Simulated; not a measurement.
Consider the ligand exchange at the Si–C bond: `C[SiH2]C(=O)O` + `OC(F)(F)F` → `C[SiH2]OC(F)(F)F` + `O=CO`.

Calculated with an electronic-structure code (gas phase, PBE0-D4/def2-TZVP geometries, no zero-point term in ΔE). CBS: MP2 limit from def2 TZ/QZ plus the TZ coupled-cluster correction, frozen cores. This one scheme is used for every species. DFT in def2-TZVPP. Each species was taken in one conformer, which may not be the lowest.

```
             level  ΔE (kcal/mol)  difference from CCSD(T)/CBS
           BLYP-D4          -23.8                          1.0
           PBE0-D4          -23.1                          1.7
        r2SCANh-D4          -24.7                          0.1
        r2SCAN0-D4          -25.2                         -0.4
          BHLYP-D4          -27.0                         -2.2
      CAM-B3LYP-D4          -25.9                         -1.1
           ωB97X-V          -24.9                         -0.1
            revPBE          -21.0                          3.8
         CAM-B3LYP          -25.7                         -0.9
       HF/def2-SVP          -27.1                         -2.3
    MP2/def2-TZVPP          -25.8                         -1.0
   CCSD/def2-TZVPP          -25.6                         -0.8
CCSD(T)/def2-TZVPP          -24.9                         -0.1
     HF/def2-QZVPP          -29.3                         -4.5
    MP2/def2-QZVPP          -25.8                         -1.0
    CCSD/CBS(def2)          -25.6                         -0.8
       CCSD(T)/CBS          -24.8                            0
```

Largest T1 diagnostic among the species: 0.016.

From BLYP to BHLYP (50 % exact exchange), in def2-TZVPP and without D4, ΔE moves by −3.3 kcal/mol. At CCSD(T), def2-SVP lies +1.0 kcal/mol from the extrapolated value and def2-TZVPP −0.1 kcal/mol. In def2-TZVPP, CCSD(T) changes the Hartree–Fock value by +4.0 kcal/mol (the triples alone add +0.7 kcal/mol) and MP2 changes it by +3.2 kcal/mol.

CCSD(T)/CBS has its own doubt, a few kJ/mol and more with outer-core shells, so smaller differences from it don't rank the levels.

Wall-clock times of runs on species here (5 to 12 atoms): PBE0-D4/def2-TZVPP single point (4 runs), 1.6 to 9.5 s each on 2 to 4 threads, plus one NVIDIA H100 GPU for one of the runs; r2SCAN0-D4/def2-TZVPP single point (4 runs), 2.4 to 5.5 s each on 2 to 4 threads, plus one NVIDIA H100 GPU for one of the runs; MP2/def2-QZVPP single point (3 runs), 8 to 22 s each on 2 to 4 threads, plus one NVIDIA H100 GPU for one of the runs; CCSD(T)/def2-QZVPP single point, 8 min on 2 threads. They ran on AMD EPYC or Arm Neoverse V1 (where recorded). Some hosts and some GPUs were shared with other jobs. The program was a development build.
